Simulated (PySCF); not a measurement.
# ²⁹Si chemical shifts

[PySCF 2.14.0 with density-fitted response routines: PBE0/pcSseg-1 with gauge-including orbitals; coordinates at the GFN2-xTB level; non-relativistic; equivalent nuclei averaged; in vacuum; single conformer]

Shieldings were converted by a linear fit to measured shifts: ²⁹Si (scatter 8.9 ppm rms, 25.8 ppm with the 6 outliers that the fit left out vs TMS, solution or neat liquid). Occasional misses reach two or three times the rms, and more in compound classes unlike the fitted ones.

Question: Give the ²⁹Si shifts of `COC(=O)[C@@]([SiH3])(C#N)C=O`, `C=N[Si@](O)(NC)N(C)C`.

Answer: 
```json
{"compound": "COC(=O)[C@@]([SiH3])(C#N)C=O", "environment": "silicon bonded to C, 3 H", "δ (ppm)": "-38.4"}
{"compound": "C=N[Si@](O)(NC)N(C)C", "environment": "silicon bonded to 3 N, O", "δ (ppm)": "-50.2"}
```

Question: Order these by ²⁹Si shift, lowest first.
A. C#CC(=O)O[Si@@H](C)NC=O
B. O=C=C(Cl)[SiH2]C(Cl)(Cl)Cl
C. C[C@H]1CC[Si]1(P)P
D. CC(=O)c1nocc1O[SiH3]
E. O=C[SiH2]CC(=O)C(F)(F)F
F. N#C[C@@H]([SiH3])C=O

Answer: E (-68.7 ppm, silicon bonded to 2 C, 2 H), F (-55.3 ppm, silicon bonded to C, 3 H), D (-36.1 ppm, silicon bonded to O, 3 H), B (-26.2 ppm, silicon bonded to 2 C, 2 H), A (-12.8 ppm, silicon bonded to C, N, O, H), C (16.7 ppm, silicon bonded to 2 C, 2 P, in a 4-membered ring).

Time and hardware: 8 timed runs behind this (PBE0/pcSseg-1 NMR shielding; inputs of 11 to 22 atoms) took 11 s to 1.8 min of wall time each (median 64 s), on one thread of various Arm Neoverse processors. The hosts were shared with other jobs, which can slow a run.
